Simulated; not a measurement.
The numbers below are computed, except where a source is named.
Effect of the nuclear size on neutral meitnerium, [Rn] 5f14 6d7 7s2. Level of theory: Dirac Kohn-Sham, PBE, spin-unpolarised, spherical densities, finite nucleus; open shells fill j = l - 1/2 first; Fermi nuclear charge, rms radius 6.02 fm (a radial shooting solver on a logarithmic mesh with Libxc functionals). The rms radius is varied about that value; shifts are against it.

rms radius (fm)	total energy shift (eV)	density at nucleus (e/bohr^3)	1s1/2 shift (meV)	2s1/2 shift (meV)	6s1/2 shift (meV)	6p1/2 shift (meV)	7s1/2 shift (meV)	6d5/2 shift (meV)	7p1/2 (empty) shift (meV)
5.207	-504	3.031e+07	-182000	-37400	-169	-16.7	-15.7	6.98	1.24
5.7608	-162	2.778e+07	-58400	-12000	-54.3	-5.38	-5.03	2.24	0.396
6.0196	0	2.675e+07	0.000	0.000	0.000	0.000	0.000	0.000	0.000
6.3447	204	2.556e+07	73900	15200	68.6	6.83	6.36	-2.83	-0.499
6.6697	410	2.448e+07	148000	30400	138	13.7	12.7	-5.68	-1.00

Slopes of the eigenvalues against <r^2> in GHz/fm^2, as finite differences over the two radii next to the reference (eigenvalue slopes, not the field-shift constants of lines): 1s1/2 4530000, 2s1/2 929000, 6s1/2 4200, 6p1/2 418, 7s1/2 390, 6d5/2 -173, 7p1/2 (empty) -30.6.

Timing: 5 timed runs behind this took 0.25 s of wall time each, on one thread (processor not recorded).
